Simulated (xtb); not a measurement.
xtb input (GFN-FF):

```bash
xtb mol.xyz --gfnff --opt tight --chrg 0 --uhf 0
```
mol.xyz:
```
10

C     -2.23494264     0.16029722    -0.03480794
C     -1.48325906    -0.92353022     0.03297593
O     -0.09908754    -1.01229533     0.05396124
C      0.67585150     0.09471890     0.00272941
F      1.94415718    -0.30352524     0.03921319
F      0.46425625     0.92378057     1.03929451
F      0.48948102     0.80608308    -1.12235284
H     -1.84489603     1.16474339    -0.08494654
H     -3.30728068     0.03301480    -0.04039103
H     -1.88207184    -1.92535666     0.08286959
```

Output:

```
           -------------------------------------------------
          |                Calculation Setup                |
           -------------------------------------------------

          ==================== Thresholds ====================
          CN  :   150.00000
          rep :   500.00000
          disp:  2500.00000
          HB1 :   250.00000
          HB2 :   450.00000

          Pauling EN used:
          Z : 1  EN :  2.20
          Z : 6  EN :  2.55
          Z : 8  EN :  3.44
          Z : 9  EN :  3.98
          electric field strengths (au): 0.000

           -------------------------------------------------
          |           Force Field Initialization            |
           -------------------------------------------------

          distances ...
          ----------------------------------------
          generating topology and atomic info file ...
          pair mat ...
          computing topology distances matrix with Floyd-Warshall algo ...
          making topology EEQ charges ...
          #fragments for EEQ constrain: 1
          ----------------------------------------
          generating topology and atomic info file ...
          pair mat ...
          computing topology distances matrix with Floyd-Warshall algo ...
          making topology EEQ charges ...
          #fragments for EEQ constrain: 1
          rings ...
          # BATM   34
          # H in HB   3
          doing iterative Hueckel for 1 subsystem(s) ...

  atom   neighbors  erfCN metchar sp-hybrid imet pi  qest     coordinates
    1  C       3    2.78   0.00         2    0    1  -0.026   -4.223429    0.302918   -0.065777
    2  C       3    2.80   0.00         2    0    1   0.104   -2.802953   -1.745219    0.062315
    3  O       2    1.92   0.00         3    0    1  -0.279   -0.187248   -1.912961    0.101972
    4  C       4    3.51   0.00         3    0    0   0.362    1.277174    0.178993    0.005158
    5  F       1    0.98   0.00         0    0    0  -0.175    3.673925   -0.573580    0.074102
    6  F       1    0.98   0.00         0    0    0  -0.175    0.877317    1.745692    1.963982
    7  F       1    0.98   0.00         0    0    0  -0.175    0.924985    1.523276   -2.120939
    8  H       1    0.97   0.00         0    0    0   0.123   -3.486348    2.201046   -0.160526
    9  H       1    0.97   0.00         0    0    0   0.123   -6.249855    0.062389   -0.076328
   10  H       1    0.97   0.00         0    0    0   0.118   -3.556600   -3.638397    0.156601

          #atoms :   10
          #bonds :   9
          #angl  :   13
          #tors  :   11
          #nmol  :   1
          #optfrag :   1
           -------------------------------------------------
          |                   G F N - F F                   |
[...]
10
 xtb: 6.7.1
C           -2.12181462757689        0.16502999379901       -0.03374551759665
C           -1.43054043825981       -0.96572579123961        0.03588858093485
O           -0.07426791960501       -1.13348202284667        0.06084923977915
C            0.61927262490027        0.10629533382729        0.00143886486427
F            1.94378710328170       -0.10893005069080        0.02861353858333
F            0.25649276881517        0.85368545120625        1.05014006226574
F            0.28193748695263        0.73496170182739       -1.13035573458922
H           -1.60786021718309        1.10503277814127       -0.07892939091896
H           -3.19327996705402        0.17808898549977       -0.04695973348732
H           -1.95151865427094       -1.91702586952391        0.08160561016480

 Bond Distances (Angstroems)
 ---------------------------
C1-C2=1.3271         C1-H8=1.0723         C1-H9=1.0716         C2-C1=1.3271         C2-O3=1.3668         C2-H10=1.0856
O3-C2=1.3668         O3-C4=1.4218         C4-O3=1.4218         C4-F5=1.3422         C4-F6=1.3379         C4-F7=1.3379
F5-C4=1.3422         F6-C4=1.3379         F7-C4=1.3379         H8-C1=1.0723         H9-C1=1.0716         H10-C2=1.0856
 C  H  Rav=1.0765 sigma=0.0064  Rmin=1.0716  Rmax=1.0856     3
 C  C  Rav=1.3271 sigma=0.0000  Rmin=1.3271  Rmax=1.3271     1
 O  C  Rav=1.3943 sigma=0.0275  Rmin=1.3668  Rmax=1.4218     2
 F  C  Rav=1.3393 sigma=0.0020  Rmin=1.3379  Rmax=1.3422     3

 selected bond angles (degree)
 --------------------
H8-C1-C2=119.96                H9-C1-C2=122.13                H9-C1-H8=117.91                O3-C2-C1=128.49
H10-C2-C1=119.93               H10-C2-O3=111.58               C4-O3-C2=112.10                F5-C4-O3=109.92
F6-C4-O3=108.79                F6-C4-F5=109.96                F7-C4-O3=108.79                F7-C4-F5=109.96
F7-C4-F6=109.40

 selected dihedral angles (degree)
 ---------------------------------
O3-C2-C1-H8=  0.00            O3-C2-C1-H9=180.00            H10-C2-C1-H8=180.00           H10-C2-C1-H9=  0.00
C4-O3-C2-C1=  0.00            C4-O3-C2-H10=180.00           F5-C4-O3-C2=180.00            F6-C4-O3-C2= 59.55
F7-C4-O3-C2=300.45
           -------------------------------------------------
          |                Final Singlepoint                |
           -------------------------------------------------
         :::::::::::::::::::::::::::::::::::::::::::::::::::::
         ::                     SUMMARY                     ::
         :::::::::::::::::::::::::::::::::::::::::::::::::::::
         :: total energy              -1.500661738367 Eh    ::
         :: gradient norm              0.000229342072 Eh/a0 ::
         ::.................................................::
         :: bond energy               -1.494561132250 Eh    ::
         :: angle energy               0.003515739498 Eh    ::
         :: torsion energy             0.000000054224 Eh    ::
         :: repulsion energy           0.092355116422 Eh    ::
         :: electrostat energy        -0.095583047369 Eh    ::
         :: dispersion energy         -0.003764844678 Eh    ::
         :: HB energy                 -0.000000615188 Eh    ::
         :: XB energy                  0.000000000000 Eh    ::
         :: bonded atm energy         -0.002623009026 Eh    ::
         :: external energy            0.000000000000 Eh    ::
         :: add. restraining           0.000000000000 Eh    ::
         :: total charge               0.000000000000 e     ::
         :::::::::::::::::::::::::::::::::::::::::::::::::::::

           -------------------------------------------------
          |                Property Printout                |
           -------------------------------------------------

molecular dipole:
                 x           y           z       tot (Debye)
 q only:       -2.208      -0.258      -0.012       5.649
           -------------------------------------------------
          |                Geometry Summary                 |
           -------------------------------------------------

      molecular mass/u    :      112.0506443
   center of mass at/Å    :        0.0351195       0.0089069      -0.0000751
  moments of inertia/u·Å² :        0.1034291E+03   0.2232052E+03   0.2360251E+03
rotational constants/cm⁻¹ :        0.1629874E+00   0.7552527E-01   0.7142305E-01

 * 9 selected distances

     #   Z          #   Z                                           value/Å
     1   6 C        2   6 C                                       1.3271465
     2   6 C        3   8 O                                       1.3668360
     3   8 O        4   6 C                                       1.4218215 (max)
     4   6 C        5   9 F                                       1.3421622
     4   6 C        6   9 F                                       1.3378998
Note: The following floating-point exceptions are signalling: IEEE_UNDERFLOW_FLAG IEEE_DENORMAL
normal termination of xtb
     4   6 C        7   9 F                                       1.3378998
     1   6 C        8   1 H                                       1.0722855
     1   6 C        9   1 H                                       1.0716265 (min)
     2   6 C       10   1 H                                       1.0855784

 * 4 distinct bonds (by element types)

   Z      Z             #   av. dist./Å        max./Å        min./Å
   1 H    6 C           3     1.0764968     1.0855784     1.0716265
   6 C    6 C           1     1.3271465     1.3271465     1.3271465
   6 C    8 O           2     1.3943288     1.4218215     1.3668360
   6 C    9 F           3     1.3393206     1.3421622     1.3378998

optimized geometry written to: xtbopt.xyz

           -------------------------------------------------
          | TOTAL ENERGY               -1.500661738367 Eh   |
          | GRADIENT NORM               0.000229342072 Eh/α |
           -------------------------------------------------
########################################################################
[WARNING] Runtime exception occurred
-1- gfnff_setup: Could not read topology file.
########################################################################

------------------------------------------------------------------------
------------------------------------------------------------------------
 total:
 SCF:
 ANC optimizer:
```
